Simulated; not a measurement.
Be2+, 2 electrons, occupied as 1s1 2s1 (not the ground configuration). Calculated with a radial shooting solver on a logarithmic mesh with Libxc functionals: non-relativistic Kohn-Sham, B86b exchange with PBE correlation, spin-polarised, spherical densities, point nucleus; open shells are filled with parallel spins first.

Radial electron density D(r) = 4 pi r^2 rho(r):

| r (bohr) | D(r) (e/bohr) |
|---|---|
| 0.02757 | 0.1694 |
| 0.0334 | 0.2373 |
| 0.04047 | 0.3290 |
| 0.04943 | 0.4564 |
| 0.0599 | 0.6154 |
| 0.07258 | 0.8151 |
| 0.08864 | 1.067 |
| 0.1074 | 1.345 |
| 0.1312 | 1.652 |
| 0.159 | 1.933 |
| 0.1926 | 2.155 |
| 0.2352 | 2.266 |
| 0.285 | 2.209 |
| 0.3454 | 1.973 |
| 0.4218 | 1.569 |
| 0.5111 | 1.119 |
| 0.6243 | 0.7142 |
| 0.7564 | 0.4887 |
| 0.9166 | 0.4518 |
| 1.119 | 0.5517 |
| 1.356 | 0.6493 |
| 1.657 | 0.6281 |
| 2.007 | 0.4731 |
| 2.432 | 0.2709 |
| 2.971 | 0.1094 |
| 3.6 | 0.03174 |
| 4.362 | 0.005979 |
| 5.327 | 0.0006064 |

D(r) has 2 maxima, at r = 0.243, 1.46 bohr, and minima at 0.867 bohr, inside which lie 1.03 electrons.

The calculation behind this took 0.04 s (wall time) on one thread of Arm Neoverse V1. The host was shared, so the time is rough.
